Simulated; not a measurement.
# Which isomer of C4H4BCl gives these data?

These gas-phase data were calculated for one isomer of C4H4BCl at PBE-D3(BJ)/def2-SVP (harmonic, unscaled wavenumbers; equilibrium rotational constants with average atomic masses):

| Property | Result |
| --- | --- |
| rotational constants | 7.837, 2.056, 1.629 GHz |
| all wavenumbers above 1500 cm⁻¹ | 3176, 3153, 3120, 2579, 1589, 1551 |

Candidates:

(1) `ClB1C=CC=C1`, a singlet
(2) `ClC1=CBC=C1`, a singlet

Problem. Assign the data to one candidate and say why.

Solution. Candidate (2). The band at 2579 cm⁻¹ lies where the B–H stretch is expected; (1) has no mode between 2350 and 2900 cm⁻¹.

The same quantities for all candidates:

|  | rotational constants (GHz) | wavenumbers above 1500 cm⁻¹ | E above the lowest, PBE-D3(BJ)/def2-SVP (kcal/mol) |
| --- | --- | --- | --- |
| (1) | 7.523, 1.923, 1.531 | 3164, 3163, 3110, 3097, 1588, 1551 | 0.0 |
| (2) | 7.837, 2.056, 1.629 | 3176, 3153, 3120, 2579, 1589, 1551 | 35.8 |

Harmonic stretches to hydrogen usually lie a few per cent above observed fundamentals. Programs: an electronic-structure code.

Time and hardware: 4 timed runs behind this (inputs of 10 atoms) needed 13 to 95 s of wall time each, on 2 threads of AMD EPYC 7R43 (Zen 3). Launch command: `dft run input.yaml --threads 2 --pin off --max-ram 5220MiB --events-out events.jsonl --progress --plain --runs-dir runs`. The hosts were shared, and the program was a development build.
